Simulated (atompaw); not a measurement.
# Pseudopotential generation for platinum: PAW (atompaw), PBE, scalar-relativistic.

The input file (atompaw 4.2.0.5):

```
Pt 78
GGA-PBE scalarrelativistic loggrid 2001 logderivrange -9 5 351
6 6 5 4 0 0
6 0 1
6 1 0
5 2 9
0 0 0
c
c
c
c
v
v
c
c
c
v
v
c
c
v
c
2
2.00 1.60 1.65 1.30
n
n
y
0.4
n
modrrkj vanderbiltortho besselshape
3 1 vpsmatchnc
1.15
2.00
1.50
2.00
2.00
2.00
PWSCFOUT
UPFDX 0.0125d0 UPFXMIN -7.d0 UPFZMESH 78.d0
END
```

Command:

```bash
atompaw < Pt.input > Pt.log
```

Resulting log (summary file):

```
[... start of the log left out ...]
   Valence                  :     -916.34752729408820

 PAW parameters:
       lmax =            2
         rc =    2.0096642461546415
        irc =         1464
   rc_shape =    1.6024993171444299
    rc_vloc =    1.6584246772892950
    rc_core =    1.3043971428522863
   Vloc: VPS match (norm-conservation) with l= 3;e=   1.0000E+00
   Projector type: modified RKKJ projectors + Vanderbilt ortho.
   Bessel compensation charge shape zeroed at   1.6025E+00

 Number of basis functions     6
 No.   n  nodes  l      Energy         Cp coeff         Occ
  1    5    4    0   -0.7483587E+01 -0.5539601E+00  0.2000000E+01
  2    6    5    0   -0.4159553E+00 -0.1006717E+02  0.1000000E+01
  3    5    3    1   -0.4117308E+01 -0.8520142E+00  0.6000000E+01
  4    6    4    1   -0.6174255E-01 -0.5266422E+02  0.0000000E+00
  5    5    2    2   -0.4513776E+00 -0.1017267E+01  0.9000000E+01
  6  999    3    2    0.4000000E+00 -0.6776042E-02  0.0000000E+00

 Eigenvalues of overlap operator (in the basis of projectors):
    1       -1.32139445E+02
    2        5.08945579E-01
    3        1.04155407E+00
    4        1.04189507E+00
    5        4.53994103E+01
    6        1.91642406E+03

The overlap operator has at least one negative eigenvalue!
It might be not positive definite...
Program is stopping.
This probably means that your projectors are too similar
or that your PAW basis is incomplete.
Advice: try to change your input parameters (f.i. : reference energies).
```

The run stopped because the overlap operator built from these waves and projectors is not positive definite.

The run took about 9.2 s on one core of a shared server CPU.
